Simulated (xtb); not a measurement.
xtb input (GFN2-xTB):

```bash
xtb mol.xyz --gfn 2 --sp --chrg -1 --uhf 1
```
mol.xyz:
```
3

O     -1.43584932     0.23764025     0.24271083
Si    -0.01479057    -0.17249850    -0.24749786
O      1.46173281     0.06423212     0.19041042
```

End of the output:

```
         :::::::::::::::::::::::::::::::::::::::::::::::::::::
         ::                     SUMMARY                     ::
         :::::::::::::::::::::::::::::::::::::::::::::::::::::
         :: total energy             -10.095020440026 Eh    ::
         :: gradient norm              0.015199790699 Eh/a0 ::
         :: HOMO-LUMO gap              2.126007457452 eV    ::
         ::.................................................::
         :: SCC energy               -10.142614125319 Eh    ::
         :: -> isotropic ES            0.229515548762 Eh    ::
         :: -> anisotropic ES          0.014232207297 Eh    ::
         :: -> anisotropic XC         -0.010132437370 Eh    ::
         :: -> dispersion             -0.001388946413 Eh    ::
         :: repulsion energy           0.047593685293 Eh    ::
         :: add. restraining           0.000000000000 Eh    ::
         :: total charge              -1.000000000000 e     ::
         :::::::::::::::::::::::::::::::::::::::::::::::::::::

           -------------------------------------------------
          |                Property Printout                |
           -------------------------------------------------

    * Orbital Energies and Occupations

         #    Occupation            Energy/Eh            Energy/eV
      -------------------------------------------------------------
         1        2.0000           -0.4551848             -12.3862
         2        2.0000           -0.3789488             -10.3117
         3        2.0000           -0.2838023              -7.7227
         4        2.0000           -0.2020246              -5.4974
         5        2.0000           -0.1888973              -5.1402
         6        2.0000           -0.1867946              -5.0829
         7        2.0000           -0.1684513              -4.5838
         8        2.0000           -0.1610456              -4.3823
         9        1.0000           -0.0157964              -0.4298 (HOMO)
        10                          0.0623329               1.6962 (LUMO)
        11                          0.1775148               4.8304
        12                          0.2444765               6.6525
        13                          0.2662844               7.2460
Note: The following floating-point exceptions are signalling: IEEE_DENORMAL
normal termination of xtb
        14                          0.2817672               7.6673
        15                          0.4003294              10.8935
        16                          1.0370881              28.2206
        17                          1.2131975              33.0128
      -------------------------------------------------------------
                  HL-Gap            0.0781293 Eh            2.1260 eV
             Fermi-level           -0.0325764 Eh           -0.8864 eV

     #   Z          covCN         q      C6AA      α(0)
     1   8 O        0.771    -0.640    27.173     6.987
     2  14 Si       1.542     0.280   194.028    29.678
     3   8 O        0.771    -0.640    27.173     6.987

 Mol. C6AA /au·bohr⁶  :        564.120361
 Mol. C8AA /au·bohr⁸  :      26002.948646
 Mol. α(0) /au        :         43.651583

Wiberg/Mayer (AO) data.
largest (>0.10) Wiberg bond orders for each atom

 ---------------------------------------------------------------------------
     #   Z sym  total        # sym  WBO       # sym  WBO       # sym  WBO
 ---------------------------------------------------------------------------
     1   8 O    1.971 --     2 Si   1.872
     2  14 Si   3.745 --     1 O    1.872     3 O    1.872
     3   8 O    1.971 --     2 Si   1.872
 ---------------------------------------------------------------------------

Topologies differ in total number of bonds
Writing topology from bond orders to xtbtopo.mol

molecular dipole:
                 x           y           z       tot (Debye)
 q only:       -0.039      -0.456      -0.655
   full:       -0.028      -0.327      -0.469       1.455
molecular quadrupole (traceless):
                xx          xy          yy          xz          yz          zz
 q only:       -9.461       0.852       4.766       0.246      -0.176       4.695
  q+dip:       -9.699       0.874       4.958       0.239      -0.375       4.742
   full:      -12.175       1.102       6.673       0.219      -1.697       5.502

           -------------------------------------------------
          | TOTAL ENERGY              -10.095020440026 Eh   |
          | GRADIENT NORM               0.015199790699 Eh/α |
          | HOMO-LUMO GAP               2.126007457452 eV   |
           -------------------------------------------------

------------------------------------------------------------------------
------------------------------------------------------------------------
 total:
 SCF:
```
